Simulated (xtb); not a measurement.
xtb input (GFN1-xTB):

```bash
xtb mol.xyz --gfn 1 --opt tight --chrg 0 --uhf 0
```
mol.xyz:
```
2

Ga    -0.00000000    -0.00000000    -1.65171333
I      0.00000000     0.00000000     0.96609648
```

End of the output:

```
         :::::::::::::::::::::::::::::::::::::::::::::::::::::
         ::                     SUMMARY                     ::
         :::::::::::::::::::::::::::::::::::::::::::::::::::::
         :: total energy              -5.330329412792 Eh    ::
         :: gradient norm              0.000168579033 Eh/a0 ::
         :: HOMO-LUMO gap              5.469965507263 eV    ::
         ::.................................................::
         :: SCC energy                -5.334529476078 Eh    ::
         :: -> electrostatic           0.002767426356 Eh    ::
         :: repulsion energy           0.004699341843 Eh    ::
         :: dispersion energy         -0.000499278556 Eh    ::
         :: halogen bond corr.         0.000000000000 Eh    ::
         :: add. restraining           0.000000000000 Eh    ::
         :: total charge              -0.000000000000 e     ::
         :::::::::::::::::::::::::::::::::::::::::::::::::::::

           -------------------------------------------------
          |                Property Printout                |
           -------------------------------------------------

    * Orbital Energies and Occupations

         #    Occupation            Energy/Eh            Energy/eV
      -------------------------------------------------------------
         1        2.0000           -0.8330122             -22.6674
         2        2.0000           -0.4984536             -13.5636
         3        2.0000           -0.3932909             -10.7020
         4        2.0000           -0.3932909             -10.7020
         5        2.0000           -0.3731767             -10.1547 (HOMO)
         6                         -0.1721592              -4.6847 (LUMO)
         7                         -0.1721592              -4.6847
         8                         -0.0845525              -2.3008
         9                         -0.0845525              -2.3008
        10                         -0.0784930              -2.1359
        11                         -0.0259464              -0.7060
        12                         -0.0259464              -0.7060
        13                         -0.0114259              -0.3109
        14                         -0.0114259              -0.3109
        15                          0.0571760               1.5558
        16                          0.1045543               2.8451
       ...                                ...                  ...
        18                          0.3773429              10.2680
      -------------------------------------------------------------
                  HL-Gap            0.2010175 Eh            5.4700 eV
             Fermi-level           -0.2726679 Eh           -7.4197 eV

  Mulliken/CM5 charges         n(s)   n(p)   n(d)
     1Ga    0.12480  0.10005   1.945  0.614  0.317
     2I    -0.12480 -0.10005   1.983  5.131  0.011

Wiberg/Mayer (AO) data.
largest (>0.10) Wiberg bond orders for each atom

 ---------------------------------------------------------------------------
     #   Z sym  total        # sym  WBO       # sym  WBO       # sym  WBO
 ---------------------------------------------------------------------------
     1  31 Ga   1.519 --     2 I    1.519
     2  53 I    1.519 --     1 Ga   1.519
 ---------------------------------------------------------------------------

Topologies differ in total number of bonds
Writing topology from bond orders to xtbtopo.mol

 dipole moment from electron density (au)
     X       Y       Z
  -0.0000   0.0000  -1.8422  total (Debye):    4.682

           -------------------------------------------------
          |                Geometry Summary                 |
           -------------------------------------------------

      molecular mass/u    :      196.6275380
   center of mass at/Å    :        0.0000000      -0.0000000       0.0435042
  moments of inertia/u·Å² :        0.1076324E-48   0.3176332E+03   0.3176332E+03
rotational constants/cm⁻¹ :        0.1566223E+51   0.5307264E-01   0.5307264E-01

optimized geometry written to: xtbopt.xyz

           -------------------------------------------------
          | TOTAL ENERGY               -5.330329412792 Eh   |
          | GRADIENT NORM               0.000168579033 Eh/α |
          | HOMO-LUMO GAP               5.469965507263 eV   |
Note: The following floating-point exceptions are signalling: IEEE_DENORMAL
normal termination of xtb
           -------------------------------------------------

------------------------------------------------------------------------
------------------------------------------------------------------------
 total:
 SCF:
 ANC optimizer:
```
